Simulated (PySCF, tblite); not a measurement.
Species: tetramethoxymethane, C₅H₁₂O₄.
SMILES with atom numbers: `[CH3:1][O:2][C:3]([O:4][CH3:5])([O:6][CH3:7])[O:8][CH3:9]` (hydrogens: H10, H11, H12 on C1; H13, H14, H15 on C5; H16, H17, H18 on C7; H19, H20, H21 on C9)

Structure optimised with GFN2-xTB, isolated species.

(1) List the bond lengths, angles and torsions at this level.

## Answers

(1) 
| bond | length (Å) | order |
| --- | --- | --- |
| C1–O2 and 3 like bonds | 1.421 | single |
| O2–C3 and 3 like bonds | 1.387 | single |
| C1–H10 and 11 like bonds | 1.090 | single |

Bonds in one row agree within 0.01 Å and their mean is given. Orders are formal, as drawn. A selection of angles:
| angle | degrees |
| --- | --- |
| C1–O2–C3 | 115.2 |
| O2–C3–O4 | 108.1 |
| O2–C3–O6 | 112.4 |

Dihedral angles: C1–O2–C3–O4 -55° (synclinal); O2–C3–O4–C5 176° (antiperiplanar); O2–C3–O6–C7 65° (synclinal); O2–C3–O8–C9 54° (synclinal).

O2 (ether oxygen) is bent (angle 115.2°). Of the pairs four or more bonds apart, O2···H21 is among the closest relative to their van der Waals radii: 2.49 Å, 91 % of the sum of Bondi's values. The C–O distances run from 1.387 Å (C3–O8, drawn single) to 1.421 Å (O4–C5, drawn single), a spread of 0.034 Å.

Point group: S4 (every atom within 0.08 Å of its image). Its GFN2-xTB frequencies are all real (lowest 91 cm⁻¹). The numbers are those of one conformer.

All values are computed, not measured.

Run time: one of the runs behind this, the PBE0/pcSseg-1 NMR shielding run (21 atoms in its input), needed 27 s (wall time) on one thread (processor not recorded).
